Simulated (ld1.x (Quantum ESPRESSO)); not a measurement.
## Pseudopotential generation for Er: ultrasoft, LDA (PZ), fully relativistic.

```json
{
 "Element": "erbium (Er)",
 "Generator": "ld1.x (Quantum ESPRESSO) 7.5",
 "Type": "ultrasoft",
 "Functional": "LDA (PZ)",
 "Relativity": "fully relativistic",
 "Frozen core": "[Kr]",
 "Valence charge": "32",
 "Reference configuration": "4d10 4f11.5 5s2 5p6 5d0.5 6s2 6p0",
 "Partial waves": "5s (bound): rcut 1.70, rcutus 1.80 bohr; 6s (bound): rcut 1.70, rcutus 1.80 bohr; 5p (bound): rcut 1.95, rcutus 2.40 bohr; 6p (bound, empty): rcut 1.95, rcutus 2.40 bohr; 4d (bound): rcut 1.10, rcutus 1.20 bohr; 5d (bound): rcut 1.10, rcutus 1.20 bohr; 4f (bound): rcut 1.30, rcutus 1.55 bohr; 4f channel at 4.25 Ry: rcut 1.30, rcutus 1.55 bohr",
 "Local potential": "all-electron potential smoothed inside 1.45 bohr (lloc = -1)",
 "Core correction": "none",
 "Augmentation charge": "built from norm-conserving waves at rcut, not smoothed further"
}
```

Open shells are filled in proportion to 2j + 1 (rel_dist='average').

(1) Is a potential produced?

Results:

(1) No. ld1.x (Quantum ESPRESSO) 7.5 stopped with "chargeps: negative rho": the pseudo-density turned negative during the self-consistent test, most likely because a state had been found with a wrong node count and its wave set to zero before. Before that it printed "Warning: n=4, l=2 expected 1 nodes, found 0".

The run behind this lasted 1.8 s of wall time on one thread (processor not recorded).
